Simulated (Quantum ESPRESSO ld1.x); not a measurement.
The mendelevium ion Md66+, configuration [Ar] 3d10 4s2 4p5 (the NIST ground configuration). Calculated with ld1.x of Quantum ESPRESSO 7.5: Dirac Kohn-Sham, relativistic LDA (MacDonald-Vosko exchange, VWN5 correlation), spin-unpolarised, spherical densities, point nucleus; open shells fill j = l - 1/2 first.

Unscreened Slater integrals over Kohn-Sham orbitals (cm^-1). Large and small components are both included.

| integral | value |
|---|---|
| F0(4p3/2,4p3/2) | 719770 |
| F2(4p3/2,4p3/2) | 368490 |
| F0(4p3/2,4p1/2) | 755760 |
| G2(4p3/2,4p1/2) | 353740 |
| F0(4p3/2,4s1/2) | 748270 |
| G1(4p3/2,4s1/2) | 478910 |
| F0(4p3/2,3d5/2) | 910850 |
| F2(4p3/2,3d5/2) | 269720 |
| G1(4p3/2,3d5/2) | 85407 |
| G3(4p3/2,3d5/2) | 87596 |
| F0(4p1/2,4p1/2) | 801660 |
| F0(4p1/2,4s1/2) | 791560 |
| G1(4p1/2,4s1/2) | 516830 |
| F0(4p1/2,3d5/2) | 992130 |
| G3(4p1/2,3d5/2) | 104360 |
| F0(4s1/2,4s1/2) | 782820 |
| F0(4s1/2,3d5/2) | 970280 |
| G2(4s1/2,3d5/2) | 99055 |
| F0(3d5/2,3d5/2) | 1622400 |
| F2(3d5/2,3d5/2) | 835850 |
| F4(3d5/2,3d5/2) | 539980 |

Timing: the calculation behind this took 0.64 s on one thread of Intel Xeon at 2.6 GHz. The host was shared with other jobs.
